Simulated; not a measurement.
# Ligand exchange: GaH2(CH3) + C2H4FI → GaH2I + C3H7F

Species: GaH2(CH3), singlet; C2H4FI `CC(F)I`, singlet; GaH2I `[GaH2][I]`, singlet; C3H7F (2-fluoropropane) `CC(C)F`, singlet. The partners trade CH3 for I: Ga–CH3 and C–I bonds give way to Ga–I and C–CH3.

Shapes, held fixed at every level: PBE0-D4/def2-TZVP. Programs: an electronic-structure code. Electronic energies: no zero-point or thermal term.

| level | kind | ΔE (kJ/mol) | less CCSD(T)/def2-TZVPP |
| --- | --- | --- | --- |
| HF/def2-TZVPP | Hartree–Fock | -204.9 | -34.1 |
| BHLYP-D4/def2-TZVPP | global hybrid | -185.7 | -14.9 |
| wB97M-V/def2-TZVPP | range-separated hybrid | -173.1 | -2.3 |
| wB97X-V/def2-TZVPP | range-separated hybrid | -175.1 | -4.3 |
| MP2/def2-TZVPP | perturbation theory | -170.4 | +0.4 |
| CCSD/def2-SVP | coupled cluster or CI | -198.6 | -27.8 |
| CCSD(T)/def2-TZVPP | coupled cluster or CI | -170.8 | 0.0 |

The highest level, CCSD(T)/def2-TZVPP, gives ΔE = -170.8 kJ/mol; the levels span -204.9 to -170.4. The column of differences is taken from that level and isn't an error. No measured value is set beside it here. For atoms past krypton def2 sets carry core potentials with scalar relativity. Relativity is left out for Ga. Outer-core shells of Ga, I are correlated in most correlated rows, in sets that cover them unevenly.

Timing: 23 timed runs behind this (inputs of 4 to 11 atoms) needed 1.3 s to 3.1 min of wall time each (median 7.5 s), on 2 threads (processor not recorded). Among them: BHLYP-D4/def2-TZVPP single point (4 runs), 1.3 to 4.9 s each; PBE0-D4/def2-TZVP vibrational analysis (3 runs), 29 s to 2.4 min each. The times give a sense of scale, and aren't a controlled comparison. The program was a development build.
